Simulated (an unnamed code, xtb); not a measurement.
**Isomers of C4H6F2S in order of energy**

12 gas-phase structures of C4H6F2S, from a drawn sample of its isomers (lower ones may exist). Each was relaxed with GFN2-xTB; where two conformers were screened, the lower at r2SCAN-D4/def2-SVP is listed:

A. `F[C@@H]1C[C@@H](F)C1S`, a singlet
B. `F[C@@H]1C[C@H](F)[C@H]1S`, a singlet
C. `FC(F)SC1CC1`, a singlet
D. `C/C(F)=C/SCF`, a singlet
E. `F[C@@H]1CS[C@@H](F)C1`, a singlet
F. `C[C@@H]1CC(F)(F)S1`, a singlet
G. `F[C@@H]1C[C@H](F)[C@@H]1S`, a singlet
H. `CS/C(F)=C/CF`, a singlet
I. `FC1(F)CC(S)C1`, a singlet
J. `F[C@@H]1CC[C@@H](F)S1`, a singlet
K. `CC(=S)CC(F)F`, a singlet
L. `CS/C=C\C(F)F`, a singlet

**Question.** Estimate their order in r2SCAN-D4/def2-SVP energy at these geometries, lowest first.

**Answer.** Calculated order at r2SCAN-D4/def2-SVP: J (0.0), E (2.8), F (6.8), K (7.3), I (13.5), L (18.7), A (23.0), D (23.3), B (23.6), G (24.4), C (24.5), H (27.0) kcal/mol. Less than 1 kcal/mol parts F and K; A and D; D and B; B and G; G and C, so the order within those pairs means little.

Energies above the lowest of each column, in kcal/mol; the last columns are at B3LYP/def2-SVP geometries and were run for some of them only (a dash: not run or not comparable):

```csv
structure,GFN2-xTB,HF/STO-3G,r2SCAN-D4/def2-SVP,B3LYP/def2-SVP,CCSD(T)/def2-SVP + ΔMP2/def2-TZVPP
J,0.0,0.0,0.0,0.0,0.0
E,0.7,2.4,2.8,1.8,2.0
F,7.8,8.6,6.8,6.1,8.6
K,14.8,45.7,7.3,4.4,8.7
I,10.5,22.0,13.5,11.2,14.5
L,25.8,43.5,18.7,13.9,–
A,14.9,29.6,23.0,–,–
D,27.8,41.7,23.3,–,–
B,14.2,29.0,23.6,–,–
G,17.9,29.7,24.4,–,–
C,26.9,40.3,24.5,–,–
H,28.2,43.7,27.0,–,–
```

Every level run on J puts it lowest or level with the lowest. Flexible structures stand in one conformer each, not always the lowest. Frequencies (GFN2-xTB) were run for E, F, I, J, K alone. The ΔMP2 step shifts differences by up to 5.4 kcal/mol, which makes them less sure. ΔMP2 is the change of the MP2 energy from the smaller to the larger basis.

Over these structures GFN2-xTB departs from r2SCAN-D4/def2-SVP by 4.5 kcal/mol on average once a common shift is removed. The r2SCAN-D4/def2-SVP energy: about 1.8 s on a shared host (unnamed code).

Hardware for the timed runs behind this: 4 threads of Arm Neoverse V1. The machines were shared, and the unnamed code was a development build.
